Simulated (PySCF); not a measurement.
A species of formula C5H8Si has this rotational fingerprint, computed with PySCF, PBE0-D3(BJ)/def2-SVP geometry optimisation, gas phase:

| Quantity | Value |
| --- | --- |
| Rotational constants | A = 5370, B = 2467, C = 1953 MHz |
| Dipole components | \|μa\| = 0.18 D, \|μb\| = 0.00 D, \|μc\| = 0.59 D |
| Inertial defect | -40.26 u·Å² |
| κ | -0.70 |

Question: Which candidate fits, each taken in the one conformer that was computed?
A. `C#C/C([SiH3])=C/C`
B. `C[SiH]1C=CC=C1`
C. `[SiH3:1][CH2:2][CH:3]=[C:4]1[CH:5]=[CH:6]1` with Si1–C2–C3–C4 103°

Answer: B. It is C[SiH]1C=CC=C1, an asymmetric top, point group Cs. The candidates at the same level (rigid rotor, commonest isotopes):

```
           SMILES  A (MHz)  B (MHz)  C (MHz)  μa (D)  μb (D)  μc (D)  Δ (u·Å²)  point group                        rotor
C#C/C([SiH3])=C/C     3572     2158     1378    1.04    0.84    0.00     -9.03           Cs               asymmetric top
   C[SiH]1C=CC=C1     5370     2467     1953    0.18    0.00    0.59    -40.26           Cs               asymmetric top
  [SiH3]CC=C1C=C1     8336     1263     1227    2.46    0.50    0.45    -48.87           C1  near-prolate asymmetric top
```

`[SiH3]CC=C1C=C1` has A 55 % too high; `C#C/C([SiH3])=C/C` has A 33 % too low. In the right answer the mirror of this Cs structure is the ac plane, so μb vanishes by symmetry. No structure here is proved a minimum.

Timing: 3 timed runs behind this (PBE0-D3(BJ)/def2-SVP geometry optimisation; inputs of 14 atoms) took 43 to 83 s of wall time each, on one thread of Arm Neoverse V1 or Arm Neoverse V2. The hosts were shared with other jobs.
